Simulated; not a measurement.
Values are calculated unless marked as measured or tabulated.
Cm40+, 56 electrons, occupied as [Kr] 4d10 4f10.

Level of theory: scalar-relativistic Kohn-Sham, exchange-only LDA, spin-polarised, spherical densities, point nucleus; open shells are filled with parallel spins first (spin-orbit coupling, left out, can overturn this in heavy ions) (a radial shooting solver on a logarithmic mesh with Libxc functionals).

Energy parts (eV):
| part | energy |
|---|---|
| total | -824870.20 |
| kinetic | 995142.73 |
| electron-nucleus | -2023227.07 |
| Hartree | 214828.89 |
| exchange | -11614.74 |

Orbitals (lengths in bohr, moments of r in powers of bohr; <r^-3> diverges for s and p1/2):
orbital  occ.  eigenvalue (eV)  <1/r>  <r^-3>
1s down     1        -130402.9  133.3       -
1s up       1        -130402.8  133.3       -
2s up       1        -26000.38  31.41       -
2s down     1        -26000.00  31.41       -
2p up       3        -21517.92  25.51   57120
2p down     3        -21517.57  25.51   57120
3s up       1        -7743.248  11.55       -
3s down     1        -7737.089  11.56       -
3p up       3        -6510.333  9.911   14180
3p down     3        -6503.765  9.918   14200
3d up       5        -5521.616  9.149    1514
3d down     5        -5516.372  9.155    1516
4s up       1        -3024.724  5.191       -
4s down     1        -3015.940  5.185       -
4p up       3        -2608.165  4.549    4116
4p down     3        -2600.015  4.543    4104
4d up       5        -2224.987  4.162   416.7
4d down     5        -2216.957  4.155   415.1
4f up       7        -1844.050  3.872   99.58
4f down     3        -1834.834  3.867   99.33

The highest occupied level is 4f down at -1834.8 eV. The density falls to 0.001 e/bohr^3 at r = 0.97 bohr. Spin moment in Bohr magnetons: 4. For comparison, the ionisation energy in NIST's Atomic Spectra Database is 1810 eV (theoretical). In exact Kohn-Sham theory the highest level is minus the ionisation energy, but local and semilocal functionals leave it too shallow, through self-interaction and a potential that decays too fast; potentials with the right tail come closer. Summed over all electrons, <r^2> = 3.466 bohr^2, which gives a Langevin (diamagnetic) susceptibility term of -2.74 x 10^-6 cm^3/mol.

Time and hardware: the run behind this took 0.28 s on one thread (processor not recorded).
